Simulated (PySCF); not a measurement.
Results of a calculation; reference values are marked as such.
**Si2GeH7O**

The system: Si2GeH7O, a small molecule (built as: Ge site whose three back bonds go to SiH3, OSiH3, H); neutral, doublet. The structure, one conformer, was relaxed in the gas phase by PBE0-D3(BJ)/def2-SVP. No frequency run checks that it is a minimum.

SMILES: [SiH3][O][GeH][SiH3]

```csv
atom,x (Å),y (Å),z (Å)
Ge1,-0.330,-0.844,0.700
Si2,-2.541,-0.170,0.070
O3,0.741,0.454,0.090
Si4,2.375,0.649,-0.136
H5,0.169,-2.172,0.050
H6,-3.503,-1.208,0.547
H7,-2.668,-0.016,-1.413
H8,-2.839,1.132,0.733
H9,2.982,-0.587,-0.724
H10,2.585,1.794,-1.068
H11,3.060,0.940,1.161
```

EPR values by unrestricted B3LYP, IGLO-III on O Si, def2-TZVP-core on Ge, pcH-1 on H (-core: s and p functions uncontracted, three tight s functions added).

Predict g and the largest hyperfine couplings. Where does the spin sit?

g = 1.9937, 2.0020, 2.0214. The spin sits on Ge1 (76 %, bonded to 1 O + 1 Si + 1 H) by Mulliken populations.
```csv
atom,isotope,isotropic (MHz),"dipolar, principal values (MHz)"
Ge1,73Ge,-204.5,"-58.6, 28.9, 29.6"
Si2,29Si,-96.5,"-25.8, 11.4, 14.4"
H5,1H,96.0,"-7.1, 1.7, 5.3"
H7,1H,66.5,"-2.9, 0.2, 2.7"
O3,17O,-14.7,"-33.1, 16.2, 16.9"
H8,1H,-7.5,"-2.6, -1.1, 3.7"
```

How do the isotropic couplings move with BHandHLYP?

Ge1 -204.5 to -222.8 MHz, Si2 -96.5 to -96.4 MHz, H5 96.0 to 95.5 MHz, H7 66.5 to 64.8 MHz.

Hyperfine couplings lack scalar relativity, which matters from Cu on.

Of two timed runs behind this (inputs of 11 atoms), the shorter took 1.8 min of wall time and the longer 2 min, on one thread of Arm Neoverse V1. The hosts were shared, so the times are rough.
